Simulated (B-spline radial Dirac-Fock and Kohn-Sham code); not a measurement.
**What relativity does to the binding energies of Sg³⁵⁺**

System: seaborgium as Sg³⁵⁺, [Xe] 4f14 5d3 (predicted ground configuration).

Both columns are ΔSCF binding energies of the configuration average from a radial atomic solver: non-relativistic Hartree-Fock with a point nucleus, and Dirac-Fock with a finite nucleus and the Coulomb interaction alone, averaged over the two j levels with weights 2j+1.

| shell | Hartree-Fock (eV) | Dirac-Fock (eV) | shift (eV) | shift (%) |
| --- | --- | --- | --- | --- |
| 1s | 136653.3 | 167119.2 | +30465.87 | +22.29 |
| 2s | 25486.6 | 34158.9 | +8672.32 | +34.03 |
| 2p | 24778.6 | 27821.1 | +3042.44 | +12.28 |
| 3s | 7613.3 | 9908.3 | +2295.01 | +30.14 |
| 3p | 7258.8 | 8154.5 | +895.64 | +12.34 |
| 3d | 6604.0 | 6581.0 | -22.92 | -0.35 |
| 4s | 2876.3 | 3556.0 | +679.73 | +23.63 |
| 4p | 2702.7 | 2965.6 | +262.97 | +9.73 |
| 4d | 2379.3 | 2375.8 | -3.48 | -0.15 |
| 4f | 1930.2 | 1866.1 | -64.11 | -3.32 |
| 5s | 1391.8 | 1616.4 | +224.59 | +16.14 |
| 5p | 1306.4 | 1393.0 | +86.63 | +6.63 |
| 5d | 1164.8 | 1165.5 | +0.69 | +0.06 |

Relativity binds 1s, 2s, 2p, 3s, 3p, 4s, 4p, 5s, 5p, 5d more strongly, among those listed most of all 2s in relative terms, and 3d, 4d, 4f more weakly, because the contracted s and p shells screen the nucleus better.

Values without a named source are computed, but for edge energies of neutral atoms, which are taken from tables.
